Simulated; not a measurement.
Q: Po66+, 18 electrons, occupied as [Ar]. All-electron calculation, non-relativistic Kohn-Sham, LB94 model potential, spin-polarised, spherical densities, point nucleus; relativity is left out, which matters for an element this heavy. Program: a radial shooting solver on a logarithmic mesh with Libxc functionals. Some entries of the table are withheld. Estimate them.

| orbital | occ. | eigenvalue (eV) | <r> (bohr) | r(max) (bohr) |
|---|---|---|---|---|
| 1s | 2 | -88553.83 | 0.01800 | 0.01196 |
| 2s | 2 | -19257.67 | 0.07482 | 0.06455 |
| 2p | 6 | -18806.20 | 0.06316 | 0.05002 |
| 3s | 2 | (1) | 0.1772 | 0.1689 |
| 3p | 6 | -7634.768 | 0.1669 | 0.1576 |
| 3d | 0 | (2) | 0.1428 | 0.1208 |
| 4s | 0 | -4226.148 | 0.3252 | 0.3299 |

A: 
(1) 3s eigenvalue (eV): -7815.377
(2) 3d eigenvalue (eV): -7358.763

Timing: the calculation behind this took 0.07 s of wall time on one thread (processor not recorded).
